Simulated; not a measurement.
```yaml
crystal:
  periodic: [false, false, false]
  atoms:
    - {symbol: N, position_ang: [-0.056299, 1.926474, -0.067371]}
    - {symbol: C, position_ang: [0.634509, 1.038817, 0.496689]}
    - {symbol: O, position_ang: [0.362876, -0.264994, 0.642708]}
    - {symbol: Al, position_ang: [-0.870211, 1.846213, -0.405704]}
    - {symbol: H, position_ang: [-0.920211, 1.546213, -0.455704]}
    - {symbol: H, position_ang: [1.580984, 1.316755, 0.963815]}
    - {symbol: H, position_ang: [-0.496185, -2.886468, 0.458653]}
    - {symbol: H, position_ang: [-0.693440, -1.215600, -1.798679]}
basis:
  gaussian: {orbitals: aug-cc-pVTZ}
hamiltonian: {xc: {name: CAM-B3LYP}}
output: {forces: true}
```

```sh
$ dft run in.yaml --threads 2 --pin off --events-out ev --progress --plain --max-ram 4352MiB
```

Shortened log:

```
Functional definition: CAM-B3LYP
1232 factors; their error is unknown
485 factors; integrals over basis functions are off by at most 4.0e-5 eV
mean field evaluation 1: about -10974.1709 eV, gradient 1.5e2 eV
mean field evaluation 2: about -10328.9435 eV, gradient 3.6e2 eV
mean field evaluation 4: about -10991.0406 eV, gradient 1.0e2 eV
mean field evaluation 8: about -11027.5253 eV, gradient 5.1e0 eV
mean field evaluation 16: about -11027.8106 eV, gradient 3.2e-1 eV
a density is far from that of the atoms, so the factors are made again for it
1639 factors; integrals over basis functions are off by at most 8.7e-4 eV
485 factors; integrals over basis functions are off by at most 4.0e-5 eV
mean field evaluation 32: about -11027.8108 eV, gradient 4.0e-3 eV
mean field -11027.81081519 eV, -405.2645725396 hartree, gradient 1.7e-5 eV, S^2 0.000000; 0 other end points of the search recorded, 0 dependent functions left out
reference -11027.81097112 eV, -405.2645782698 hartree; 19, 19 occupied and 261, 261 virtual orbitals, 1639 factors
Total energy: -11027.81097112 eV, -405.2645782698 hartree
Atom 0 at    -0.056299     1.926474    -0.067371 Å, force   221.523909    18.451487    92.045222 eV/Å
Atom 1 at     0.634509     1.038817     0.496689 Å, force     9.272087    -7.794524     6.374593 eV/Å
Atom 2 at     0.362876    -0.264994     0.642708 Å, force     0.071962     7.417535    -1.651618 eV/Å
Atom 3 at    -0.870211     1.846213    -0.405704 Å, force   -72.133034   909.517943    58.859702 eV/Å
Atom 4 at    -0.920211     1.546213    -0.455704 Å, force  -159.343929  -927.324910  -156.402292 eV/Å
Atom 5 at     1.580984     1.316755     0.963815 Å, force     0.750609    -0.334794     0.946505 eV/Å
Atom 6 at    -0.496185    -2.886468     0.458653 Å, force    -0.099947     0.783832    -1.134029 eV/Å
Atom 7 at    -0.693440    -1.215600    -1.798679 Å, force    -0.041656    -0.716569     0.961917 eV/Å
Dipole moment:     0.150450     0.964061     0.100943 e Å
```

(1) Something in this input is off. What?

Results:

(1) One atom was put on top of another. The calculation finished and met its thresholds. The result belongs to that input, not to the molecule as meant.
